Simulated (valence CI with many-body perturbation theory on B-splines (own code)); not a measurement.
**E1 transitions of Lr XCI**

Level of theory: valence CI with perturbative core correlation (CI+MBPT): three valence electrons over a frozen Dirac-Fock core [Ne], radial functions for each j: 11 s, 11 p, 9 d, 7 f, 5 g, 2 h, 1 i, with the one-electron correlation potential Σ1 (screened to all orders), the two-electron term Σ2, the three-electron term Σ3, Breit, model QED; selected single and double excitations, second order for the rest (own B-spline code, finite nucleus).

No measured spectrum was set against this ion. As an estimate, large intervals hold to a few tenths of a per cent, small ones and those within an open d or f shell to about a per cent.

Lines 1 to 50 of 277 in falling wavelength, among levels below 390.98 Ry, chosen from the strongest by gf and those to the six lowest levels. Wavelengths and rates use the calculated energies. Electric multipoles are in the length gauge, E1 and E2 with the static RPA response of the core. Weak lines are less certain than strong ones. Lines between different terms over intervals too small for the method are left out, as are lines whose strength nearly cancels. The highest levels of a list are the least certain.

Levels are named by their leading jj configuration (3d3/2^4 stands for four electrons in 3d with j = 3/2), which in mixed levels can hold well under half, so a name can repeat and another be missing. Letters in brackets count levels of one name in rising energy.

| λ vac (nm) | Upper | Lower | A (s⁻¹) | log gf | Branch % |
| --- | --- | --- | --- | --- | --- |
| 5.081 | (3s 3p1/2 3p3/2) J=3/2 [a] | (3s^2 3p3/2) J=3/2 | 3.99e+09 | -2.21 | 0.9 |
| 4.911 | (3p1/2 3p3/2 3d5/2) J=9/2 | (3s 3p3/2 3d5/2) J=7/2 [b] | 1.94e+10 | -1.16 | 0.1 |
| 4.643 | (3s 3p1/2 3d3/2) J=3/2 [a] | (3s 3p1/2 3p3/2) J=3/2 [b] | 2.62e+09 | -2.47 | 2.2 |
| 4.618 | (3p1/2 3d3/2^2) J=5/2 | (3s 3d3/2^2) J=3/2 | 2.81e+10 | -1.27 | 0.2 |
| 4.538 | (3s 3p1/2 3p3/2) J=5/2 | (3s^2 3p3/2) J=3/2 | 3.81e+10 | -1.15 | 91.5 |
| 4.519 | (3s 3p1/2 3d5/2) J=7/2 | (3s^2 3d5/2) J=5/2 | 5.41e+10 | -0.88 | 3.5 |
| 4.405 | (3s 3d3/2 3d5/2) J=7/2 [a] | (3s 3p3/2 3d5/2) J=5/2 [b] | 3.08e+10 | -1.14 | 0.1 |
| 4.386 | (3p1/2 3p3/2 3d3/2) J=7/2 | (3s 3p3/2 3d3/2) J=5/2 [b] | 3.22e+10 | -1.13 | 0.1 |
| 4.359 | (3s 3p3/2 3d3/2) J=5/2 [b] | (3s 3p3/2^2) J=3/2 | 2.55e+10 | -1.36 | 0.0 |
| 4.351 | (3p1/2 3p3/2 3d5/2) J=9/2 | (3s 3p3/2 3d5/2) J=7/2 [a] | 2.01e+10 | -1.24 | 0.1 |
| 4.296 | (3s 3p1/2 3d3/2) J=3/2 [a] | (3s 3p1/2 3p3/2) J=5/2 | 4.22e+09 | -2.33 | 3.5 |
| 4.271 | (3p1/2 3p3/2^2) J=1/2 | (3s 3p3/2^2) J=1/2 | 8.42e+10 | -1.34 | 0.1 |
| 4.271 | (3s 3p1/2 3d5/2) J=5/2 [b] | (3s^2 3d5/2) J=5/2 | 4.43e+10 | -1.14 | 2.7 |
| 4.267 | (3p1/2 3p3/2 3d5/2) J=5/2 [a] | (3s 3p3/2 3d5/2) J=3/2 [a] | 5.00e+10 | -1.09 | 0.3 |
| 4.257 | (3p1/2 3p3/2 3d3/2) J=7/2 | (3s 3p3/2 3d3/2) J=7/2 | 4.04e+10 | -1.06 | 0.1 |
| 4.212 | (3s 3p1/2 3d5/2) J=3/2 | (3s^2 3d5/2) J=5/2 | 6.04e+10 | -1.19 | 1.8 |
| 4.207 | (3s 3p1/2 3p3/2) J=3/2 [b] | (3s^2 3p3/2) J=3/2 | 6.11e+10 | -1.19 | 0.8 |
| 4.201 | (3s 3p1/2^2) J=1/2 | (3s^2 3p1/2) J=1/2 | 9.78e+10 | -1.29 | 100.0 |
| 4.153 | (3s 3p1/2 3d3/2) J=5/2 | (3s 3p1/2 3p3/2) J=3/2 [b] | 2.82e+10 | -1.36 | 39.4 |
| 4.141 | (3p1/2 3p3/2 3d5/2) J=3/2 [b] | (3s 3p3/2 3d5/2) J=1/2 | 5.50e+10 | -1.25 | 0.1 |
| 4.113 | (3p1/2^2 3p3/2) J=3/2 | (3s 3p1/2 3p3/2) J=3/2 [b] | 8.64e+10 | -1.06 | 1.8 |
| 4.101 | (3s 3p3/2 3d3/2) J=5/2 [a] | (3s 3p3/2^2) J=5/2 | 5.04e+10 | -1.12 | 0.3 |
| 4.082 | (3p1/2 3p3/2 3d3/2) J=3/2 [a] | (3p1/2 3p3/2^2) J=3/2 | 4.91e+10 | -1.31 | 0.1 |
| 4.067 | (3p1/2^2 3d5/2) J=5/2 | (3s 3p1/2 3d5/2) J=3/2 | 7.36e+10 | -0.96 | 4.2 |
| 4.052 | (3p1/2 3p3/2 3d3/2) J=5/2 [a] | (3s 3p3/2 3d3/2) J=5/2 [a] | 6.94e+10 | -0.99 | 0.3 |
| 4.036 | (3p1/2 3p3/2 3d5/2) J=3/2 [a] | (3s 3p3/2 3d5/2) J=5/2 [a] | 9.26e+10 | -1.04 | 0.3 |
| 4.014 | (3p1/2^2 3d5/2) J=5/2 | (3s 3p1/2 3d5/2) J=5/2 [b] | 7.71e+10 | -0.95 | 4.4 |
| 4.008 | (3p1/2 3p3/2 3d5/2) J=7/2 [b] | (3s 3p3/2 3d5/2) J=7/2 [a] | 4.21e+10 | -1.09 | 0.2 |
| 4.000 | (3p1/2 3p3/2 3d5/2) J=5/2 [a] | (3s 3p3/2 3d5/2) J=5/2 [a] | 4.79e+10 | -1.16 | 0.2 |
| 3.902 | (3s 3p1/2 3d3/2) J=3/2 [a] | (3s 3p1/2 3p3/2) J=3/2 [a] | 2.17e+10 | -1.70 | 17.8 |
| 3.880 | (3p1/2 3p3/2^2) J=3/2 | (3s 3p3/2^2) J=5/2 | 1.13e+11 | -0.99 | 0.2 |
| 3.878 | (3s 3p1/2 3p3/2) J=1/2 | (3s^2 3p3/2) J=3/2 | 7.24e+10 | -1.49 | 0.1 |
| 3.875 | (3p1/2^2 3d3/2) J=3/2 | (3p1/2^2 3p3/2) J=3/2 | 1.03e+11 | -1.03 | 30.1 |
| 3.874 | (3s 3p1/2 3d3/2) J=5/2 | (3s 3p1/2 3p3/2) J=5/2 | 1.94e+10 | -1.58 | 27.2 |
| 3.861 | (3p1/2 3p3/2 3d5/2) J=5/2 [b] | (3s 3p3/2 3d5/2) J=7/2 [a] | 7.53e+10 | -1.00 | 0.2 |
| 3.840 | (3p1/2^2 3d3/2) J=3/2 | (3s 3p1/2 3d3/2) J=5/2 | 1.58e+11 | -0.85 | 46.2 |
| 3.839 | (3p1/2^2 3p3/2) J=3/2 | (3s 3p1/2 3p3/2) J=5/2 | 1.29e+11 | -0.94 | 2.7 |
| 3.837 | (3p1/2 3d3/2^2) J=5/2 | (3p1/2 3p3/2 3d3/2) J=5/2 [a] | 4.27e+10 | -1.25 | 0.3 |
| 3.832 | (3p1/2 3p3/2 3d3/2) J=5/2 [b] | (3s 3p3/2 3d3/2) J=7/2 | 1.14e+11 | -0.82 | 0.2 |
| 3.827 | (3p1/2 3p3/2 3d5/2) J=7/2 [a] | (3s 3p3/2 3d5/2) J=9/2 | 1.10e+11 | -0.71 | 0.3 |
| 3.817 | (3p1/2^2 3d5/2) J=5/2 | (3s 3p1/2 3d5/2) J=7/2 | 1.45e+11 | -0.72 | 8.3 |
| 3.763 | (3p1/2 3p3/2 3d5/2) J=9/2 | (3s 3p3/2 3d5/2) J=9/2 | 7.68e+10 | -0.79 | 0.5 |
| 3.697 | (3p1/2 3d3/2^2) J=3/2 | (3p1/2 3p3/2 3d3/2) J=5/2 [b] | 8.80e+10 | -1.14 | 0.1 |
| 3.606 | (3s 3p1/2 3d3/2) J=1/2 | (3s 3p1/2 3p3/2) J=3/2 [b] | 6.99e+09 | -2.56 | 0.0 |
| 3.550 | (3s 3p1/2 3d3/2) J=5/2 | (3s 3p1/2 3p3/2) J=3/2 [a] | 6.93e+07 | -4.11 | 0.1 |
| 3.521 | (3p1/2^2 3p3/2) J=3/2 | (3s 3p1/2 3p3/2) J=3/2 [a] | 1.98e+10 | -1.83 | 0.4 |
| 3.382 | (3s 3p1/2 3d3/2) J=3/2 [b] | (3s 3p1/2 3p3/2) J=3/2 [b] | 2.04e+09 | -2.86 | 0.0 |
| 3.360 | (3s^2 3d3/2) J=3/2 | (3s^2 3p3/2) J=3/2 | 5.30e+08 | -3.44 | 0.0 |
| 3.194 | (3s 3p1/2 3d3/2) J=3/2 [b] | (3s 3p1/2 3p3/2) J=5/2 | 3.43e+10 | -1.68 | 0.0 |
| 3.143 | (3s 3p1/2 3d3/2) J=1/2 | (3s 3p1/2 3p3/2) J=3/2 [a] | 1.25e+10 | -2.43 | 0.0 |

Run time: the calculation behind this took 1.7 min on one thread of Arm Neoverse V1. The host was shared, so the time is rough.
